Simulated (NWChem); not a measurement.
```csv
,SMILES,formula,geometry optimised at
A,C[Si@@H](F)[SiH3],CH7FSi2,PBE0/def2-SVP
B,FC([SiH3])[SiH3],CH7FSi2,PBE0/def2-SVP
C,N[Si](F)(C)Cl,CH5ClFNSi,B3LYP/6-31G* (spherical d)
D,F[SiH2]C[SiH3],CH7FSi2,PBE0/def2-SVP
```

Question: Rank by dipole moment, lowest first, as NWChem gives it at TPSSh/def2-SVP. Flexible species stand in one conformer each, which need not be the lowest.

Answer: B (1.31 D), A (1.64 D), D (1.89 D), C (2.69 D)
